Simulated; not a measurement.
Reactions of C2H6OSi2, SMILES `O=C1C[SiH]1[SiH3]`.

Gas-phase electronic energies from the program, PBE0-D4/def2-TZVP geometries. CCSD(T)/CBS adds triple-zeta CCSD(T) − MP2 to the extrapolated MP2 energy (def2 sets, frozen cores). This one scheme is used for every species. def2 core potentials past Kr. For In outer-core shells are correlated without core-valence functions, which leaves a few kJ/mol of doubt a bond. Each species was taken in one conformer, which may not be the lowest.

(1) Order these by ΔE at CCSD(T)/CBS, lowest first. (Best estimate.)
A. `O=C1C[SiH]1[SiH3]` → `O=C1C[SiH2]1` + `[SiH2]`
B. `O=C1C[SiH]1[SiH3]` + `[CH3][In]([OH])[F]` → `[CH3][In]([F])[O][SiH3]` + `O=C1C[SiH2]1`
C. `O=C1C[SiH]1[SiH3]` → `[SiH3]C1=C[SiH2]O1`

Largest T1 diagnostic: 0.017, for `O=C1C[SiH]1[SiH3]`.

Results:

(1) C (-150.0 kJ/mol), B (-93.4 kJ/mol), A (+249.7 kJ/mol).

Wall times of runs on species here: PBE0-D4/def2-TZVP vibrational analysis (6 runs), 0.9 s to 3.1 min each. They ran on 2 to 4 threads of Arm Neoverse V1 (where recorded), plus one NVIDIA H100 GPU for one of the runs. Some shared hosts and GPUs; development build.
